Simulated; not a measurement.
Calculated with an electronic-structure code (gas phase, PBE0-D4/def2-TZVP geometries, no zero-point term in ΔE). CBS: MP2 limit from def2 TZ/QZ plus the TZ coupled-cluster correction, frozen cores. For As outer-core shells are correlated without core-valence functions, which leaves a few kJ/mol of doubt a bond. Scalar relativity is left out up to krypton. One conformer a species, not always the lowest.

Consider the substitution at a C–As bond: `[SiH3]C[AsH2]` + `O[SiH2]S` → `O[SiH2]SC[SiH3]` + arsine.

`[SiH3]C[AsH2]`:

Cartesian coordinates in Å:
```
Si 0.461 -0.929 0.678
C -0.243 -0.195 -0.887
As -0.692 1.730 -0.753
H 0.780 -2.376 0.514
H -0.522 -0.787 1.785
H 1.710 -0.213 1.051
H 0.460 -0.295 -1.718
H -1.160 -0.711 -1.184
H 0.611 2.146 -0.079
H -1.404 1.630 0.592
```

`O[SiH2]S`:

```xyz
7

O     0.780    0.351    1.236
Si    0.075    0.477   -0.242
S    -1.213   -1.158   -0.711
H     0.204    0.179    1.983
H    -0.827    1.651   -0.346
H     1.207    0.568   -1.187
H    -0.226   -2.069   -0.734
```

`O[SiH2]SC[SiH3]`:

Cartesian coordinates in Å:
```
O 1.127 0.274 3.085
Si 0.158 0.219 1.761
S 1.093 -0.990 0.267
C 0.649 -0.075 -1.250
Si -1.159 -0.352 -1.678
H 2.056 0.458 2.932
H -1.122 -0.323 2.266
H -0.055 1.549 1.124
H 0.885 0.984 -1.132
H 1.299 -0.470 -2.034
H -1.537 0.403 -2.906
H -1.402 -1.800 -1.891
H -1.992 0.124 -0.542
```

`[AsH3]`:

Z-matrix (Å, degrees):
```
As
H 1 1.522
H 1 1.522 2 92.0
H 1 1.522 2 92.0 3 -92.1
```

| level | ΔE (kJ/mol) |
| --- | --- |
| MP2/def2-TZVPP | 42.2 |
| CCSD/CBS(def2) | 38.3 |

Q: What does CCSD(T)/CBS give? (An estimate is asked.)

A: the program gave: +36.8 kJ/mol. The listed levels differ from it by 5.4, 1.5 kJ/mol.

Largest T1 diagnostic among the species: 0.012.

The D4 term adds −5.7 kJ/mol with B3LYP and −3.3 kJ/mol with PBE0; it sums over pairs of atoms, weighted by their polarisabilities, and B3LYP, whose exchange is more repulsive, gets the larger term.

B3LYP here is the variant with VWN-RPA as its local correlation; programs differ in this.

CCSD(T)/CBS has its own doubt, a few kJ/mol and more with outer-core shells, so smaller differences from it don't rank the levels.

Wall times of runs on species here (4 to 13 atoms): PBE0-D4/def2-TZVPP single point (4 runs), 0.35 to 6 s each on 2 to 4 threads; PBE0-D4/def2-TZVP relaxation (4 runs), 1.4 to 62 s each on 2 to 4 threads; CCSD(T)/def2-TZVPP single point (4 runs), 0.95 s to 6.6 min each on 2 to 4 threads; PBE0-D4/def2-TZVP vibrational analysis (3 runs), 4.7 s to 3.5 min each on 2 threads. They ran on AMD EPYC 7571 or Arm Neoverse V1 (where recorded). Some hosts were shared, and the program was a development build.
